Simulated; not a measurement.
The nobelium ion No48+, 54 electrons, occupied as [Kr] 4d10 4f8 (the NIST ground configuration). All-electron calculation, non-relativistic Kohn-Sham, LB94 model potential, spin-polarised, spherical densities, point nucleus; open shells are filled with parallel spins first (spin-orbit coupling, left out, can overturn this in heavy ions); relativity is left out, which matters for an element this heavy. Program: a radial shooting solver on a logarithmic mesh with Libxc functionals.

Normalised radial functions P(r) = r R(r), r in bohr:

```
   r/bohr * 4s down, o 4p down (the largest magnitude, 2.13, reaches the edge; | marks zero, & curves that meet)
 0.001637                             o  *
 0.002081                             o   *
 0.002645                             o    *
 0.003389                             |o    *
 0.004309                             |o    *
 0.005477                             | o    *
 0.006963                             | o    *
 0.008852                             |   o  *
  0.01125                             |    o*
  0.01431                             |   *  o
  0.01819                             |*       o
  0.02312                         *   |          o
  0.02939                     *       |           o
  0.03736                  *          |          o
   0.0475                  *          |      o
  0.06038                       *    o|
  0.07676                    o        |   *
  0.09758             o               |             *
    0.124              o              |                *
    0.159                         o   |      *
   0.2021                   *         |            o
   0.2569    *                        |                        o
   0.3266  *                          |                         o
   0.4151           *                 |                 o
   0.5278                     *       |       o
   0.6709                           * | o
   0.8529                             &
```

4s down: eigenvalue -3391.7 eV, 3 radial nodes at r = 0.0188, 0.0698, 0.176 bohr, <r> = 0.307 bohr, 90 % of the charge inside 0.434 bohr. 4p down: eigenvalue -3241.0 eV, 2 radial nodes at r = 0.0594, 0.168 bohr, <r> = 0.303 bohr, 90 % of the charge inside 0.433 bohr.

Timing: the run behind this needed 0.18 s of wall time on one thread (processor not recorded).
